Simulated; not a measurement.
Results of a calculation; reference values are marked as such.
Question: All-electron atom: Bk2+ in [Rn] 5f8 7s1 (not the ground configuration). Level of theory: Dirac Kohn-Sham, LDA (Slater exchange, Perdew-Wang correlation), spin-unpolarised, spherical densities, point nucleus; open shells fill j = l - 1/2 first (a radial shooting solver on a logarithmic mesh with Libxc functionals). Some entries of the table are withheld. Estimate them.

orbital,occ.,eigenvalue (eV),<r^2> (bohr^2)
1s1/2,2,-131933.8,0.0002241
2s1/2,2,-25163.33,0.003274
2p1/2,2,-24300.67,0.002230
2p3/2,4,-19303.37,0.003389
3s1/2,2,-6471.872,0.02124
3p1/2,2,-6080.794,0.01898
3p3/2,4,-4913.313,0.02505
3d3/2,4,-4308.948,0.01866
3d5/2,6,-4079.722,0.02025
4s1/2,2,-1712.344,0.09744
4p1/2,2,-1533.815,0.09656
4p3/2,4,-1221.069,0.1230
4d3/2,4,(1),0.1206
4d5/2,6,(2),0.1288
4f5/2,6,(3),(4)
4f7/2,8,(5),(6)
5s1/2,2,-404.2394,0.4040
5p1/2,2,-332.1074,(7)
5p3/2,4,-252.8826,(8)
5d3/2,4,-148.0690,0.6788
5d5/2,6,-136.2811,0.7287
6s1/2,2,-73.5779,1.938
6p1/2,2,-52.1033,2.405
6p3/2,4,-39.1666,3.286
5f5/2,6,-23.8345,1.639
5f7/2,2,-22.2744,1.746
7s1/2,1,-17.2181,11.43

Answer: 
(1) 4d3/2 eigenvalue (eV): -941.5687
(2) 4d5/2 eigenvalue (eV): -885.2397
(3) 4f5/2 eigenvalue (eV): -516.7226
(4) 4f5/2 <r^2> (bohr^2): 0.1186
(5) 4f7/2 eigenvalue (eV): -501.3932
(6) 4f7/2 <r^2> (bohr^2): 0.1225
(7) 5p1/2 <r^2> (bohr^2): 0.4336
(8) 5p3/2 <r^2> (bohr^2): 0.5532

Timing: the run behind this took 0.32 s (wall time) on one thread of Arm Neoverse N1. The host was shared, so the time is rough.
